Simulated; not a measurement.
All-electron atom: Th4+ in [Rn]. Calculated with a radial shooting solver on a logarithmic mesh with Libxc functionals: scalar-relativistic Kohn-Sham, LDA (Slater exchange, Perdew-Wang correlation), spin-polarised, spherical densities, finite nucleus; Fermi nuclear charge, rms radius 5.7848 fm.

Normalised radial functions P(r) = r R(r), r in bohr:

r	5d	6p
0.0005572	0.0000	0.0008
0.0006435	0.0000	0.0010
0.0007491	0.0000	0.0013
0.0008651	0.0000	0.0016
0.0009991	0.0000	0.0020
0.001163	0.0000	0.0026
0.001343	0.0000	0.0033
0.001551	0.0001	0.0041
0.001806	0.0001	0.0053
0.002086	0.0002	0.0066
0.002409	0.0002	0.0083
0.002782	0.0003	0.0104
0.003239	0.0005	0.0132
0.00374	0.0007	0.0166
0.004319	0.0011	0.0206
0.005029	0.0016	0.0260
0.005807	0.0024	0.0322
0.006707	0.0034	0.0397
0.007808	0.0051	0.0491
0.009017	0.0073	0.0598
0.01041	0.0106	0.0721
0.01212	0.0155	0.0868
0.014	0.0220	0.1022
0.01617	0.0312	0.1184
0.01882	0.0445	0.1354
0.02174	0.0617	0.1501
0.02511	0.0845	0.1614
0.02923	0.1160	0.1668
0.03376	0.1538	0.1629
0.03898	0.1998	0.1470
0.04538	0.2565	0.1144
0.05241	0.3156	0.0673
0.06053	0.3750	0.0057
0.0699	0.4269	-0.0657
0.08138	0.4615	-0.1415
0.09398	0.4611	-0.1999
0.1085	0.4145	-0.2294
0.1264	0.3039	-0.2133
0.1459	0.1391	-0.1457
0.1685	-0.0724	-0.0318
0.1962	-0.3155	0.1154
0.2266	-0.5194	0.2435
0.2617	-0.6466	0.3184
0.3046	-0.6489	0.3023
0.3518	-0.5019	0.1851
0.4063	-0.2189	-0.0102
0.473	0.1795	-0.2439
0.5463	0.5788	-0.4197
0.6309	0.9208	-0.4863
0.7345	1.1496	-0.3992
0.8482	1.2090	-0.1760
0.9796	1.1243	0.1340
1.14	0.9245	0.4738
1.317	0.6893	0.7307
1.521	0.4622	0.8728
1.757	0.2772	0.8844
2.045	0.1417	0.7756
2.362	0.0653	0.6027
2.727	0.0258	0.4127
3.175	0.0080	0.2389
3.667	0.0022	0.1222
4.235	0.0005	0.0529
4.93	0.0001	0.0178
5.694	0.0000	0.0051

5d: eigenvalue -124.26 eV, 2 radial nodes at r = 0.161, 0.443 bohr, <r> = 0.928 bohr, 90 % of the charge inside 1.35 bohr. 6p: eigenvalue -55.281 eV, 4 radial nodes at r = 0.0613, 0.174, 0.404, 0.923 bohr, <r> = 1.81 bohr, 90 % of the charge inside 2.57 bohr.

Timing: the calculation behind this needed 0.37 s (wall time) on one thread (processor not recorded).
